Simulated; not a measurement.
C2H5ClGa, SMILES `[CH2][Ga]([CH3])[Cl]` radical. Total charge 0; spin multiplicity 2.

```xyz
9

C     1.919   -0.328    0.338
Ga    0.234    0.402   -0.238
C    -1.595   -0.225    0.028
Cl    0.438    2.237   -1.371
H     2.010   -1.243    0.918
H     2.864    0.153    0.104
H    -2.097   -0.314   -0.937
H    -1.626   -1.188    0.538
H    -2.148    0.507    0.620
```

Problem. List the harmonic frequencies (cm⁻¹, unscaled) at PBE0-D4/def2-TZVP. (Estimate.)

Solution. Computed: 41, 139, 147, 157, 201, 396, 574, 606, 651, 677, 706, 765, 1230, 1376, 1446, 1447, 3059, 3135, 3143, 3158, 3238.

Problem. Is this a minimum?

Solution. Yes, all 21 modes are real.

Problem. Give the ideal-gas thermochemistry at 298.15 K and 1 bar (rigid rotor, harmonic oscillator; point group Cs, symmetry number 1).

Solution. Zero-point energy 157.3 kJ/mol; H(298) − E = 179.0 kJ/mol; entropy 366.2 J/(mol·K), of which translation 170.0, rotation 112.3, vibration 78.2, electronic 5.8; G(298) − E = 69.8 kJ/mol. Modes under 100 cm⁻¹ are hindered rotations or soft bends, so the harmonic entropy is rough.

Wall times of runs on this molecule (9 atoms): PBE0-D4/def2-TZVP relaxation, 16 s; PBE0-D4/def2-TZVP vibrational analysis, 76 s. They ran on 4 threads of Intel Xeon 6975P-C. The hosts were shared, and the program was a development build.
